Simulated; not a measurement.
Problem. Coulomb parameter of the 6d shell of the seaborgium ion Sg2+ in the model configuration [Rn] 5f14 6d1 7s1 7p2, as a second difference U = [E(n + 0.5) + E(n - 0.5) - 2 E(n)] / (0.5)^2 with all orbitals relaxed. "Bare": the charge of the atom changes with n. "Screened": the 7p shell takes up the change at fixed total charge, which measures U(6d,6d) + U(7p,7p) - 2 U(6d,7p). All-electron calculation, scalar-relativistic Kohn-Sham, PBE, spin-unpolarised, spherical densities, finite nucleus; Fermi nuclear charge, rms radius 5.97 fm (estimated from 0.836 A^(1/3) + 0.57 fm). Program: a radial shooting solver on a logarithmic mesh with Libxc functionals. Estimate both.

Solution. U(bare) = 10.171 eV, U(screened by 7p) = 1.379 eV, against the Slater integral F0(6d,6d) = 12.690 eV with frozen orbitals.

Timing: 5 timed runs behind this took 0.23 to 0.26 s of wall time each (median 0.24 s), on one thread of Intel Xeon Platinum 8488C. The hosts were shared, so the times are rough.
